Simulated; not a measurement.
Reactions of CH₇BClNSi, SMILES `C[SiH2]NBCl`.

Gas-phase electronic energies from the program, PBE0-D4/def2-TZVP geometries. CBS: MP2 limit from def2 TZ/QZ plus the TZ coupled-cluster correction, frozen cores. This one scheme is used for every species. Elements past krypton have def2 core potentials. For Br, Ga, Te outer-core shells are correlated without core-valence functions, which leaves a few kJ/mol of doubt a bond. Scalar relativity is left out up to krypton. Each species was taken in one conformer, which may not be the lowest.

(1) Order these by ΔE at CCSD(T)/CBS, lowest first. (Best estimate.)
A. `C[SiH2]NBCl` + `N[SiH2]CO` → `C[SiH2][SiH2]N` + `OCNBCl`
B. `C[SiH2]NBCl` + HBr → `ClBBr` + `C[SiH2]N`
C. `C[SiH2]NBCl` + `BC` → `BCBCl` + `C[SiH2]N`
D. `C[SiH2]NBCl` + `N=CF` → `C[SiH2]/N=C/F` + `NBCl`
E. `C[SiH2]NBCl` + `OCC(F)(F)F` → `FC(F)(F)COBCl` + `C[SiH2]N`
F. `C[SiH2]NBCl` → `CNBCl` + `[SiH2]`
G. `C[SiH2]NBCl` + `[CH3][GaH2]` → `C[SiH2][CH2][GaH2]` + `NBCl`
H. `C[SiH2]NBCl` + H₂Te → `ClB[TeH]` + `C[SiH2]N`

Largest T1 diagnostic: 0.014, for `[SiH2]`.

Answers

(1) D (-5.4 kJ/mol), E (+5.1 kJ/mol), G (+35.2 kJ/mol), B (+58.9 kJ/mol), H (+74.5 kJ/mol), A (+93.0 kJ/mol), C (+115.9 kJ/mol), F (+356.9 kJ/mol).

Wall times of runs on species here: PBE0-D4/def2-TZVP vibrational analysis (18 runs), 0.9 s to 3.8 min each. They ran on 2 to 4 threads of various AMD EPYC, Arm Neoverse and Intel Xeon processors (where recorded). Some shared hosts; development build.
